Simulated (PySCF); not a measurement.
A fit for the 15N shielding

GIAO PBE0/pcSseg-1 on GFN2-xTB geometries (PySCF 2.14.0 with density-fitted response routines, gas phase, non-relativistic):

| SMILES | IAO charge (e) of N | σ(N) (ppm) |
| --- | --- | --- |
| N#CC[SiH2][SiH3] | -0.266 | -29.8 |
| NC(=O)[SiH2][SiH3] | -0.494 | 135.0 |
| [SiH3][SiH2]c1ccccn1 | -0.284 | -115.1 |
| [SiH3][SiH2]n1cccc1 | -0.340 | 105.1 |
| [SiH3]N[SiH2][SiH3] | -0.936 | 276.7 |
| [SiH3][SiH2]N([SiH3])[SiH3] | -1.025 | 275.9 |
| [SiH3][SiH2]N1CCCC1 | -0.511 | 226.6 |
| [SiH3][SiH2]c1ccncc1 | -0.274 | -95.1 |

(1) Fit σ(N) as a line in the IAO charge of N. How well does it hold?

(2) A further member, `N[SiH2][SiH3]`, has x = -0.839. What does the line predict, and what does the calculation give?

Results:

(1) σ = -136.7 − 453.4 x, with x in e; correlation -0.85, rms deviation 78.0 ppm, largest 131.6 ppm at `[SiH3][SiH2]N1CCCC1`. A charge says how many electrons sit at the atom, not how easily they circulate, so such a line holds only within like compounds.

(2) The line gives 243.7 ppm; the calculation 269.2 ppm, a difference of 25.5 ppm, within the usual scatter of the fit.

Timing: 9 timed runs behind this (PBE0/pcSseg-1 NMR shielding; inputs of 10 to 20 atoms) took 4.8 to 70 s of wall time each (median 24 s), on one thread (processor not recorded).
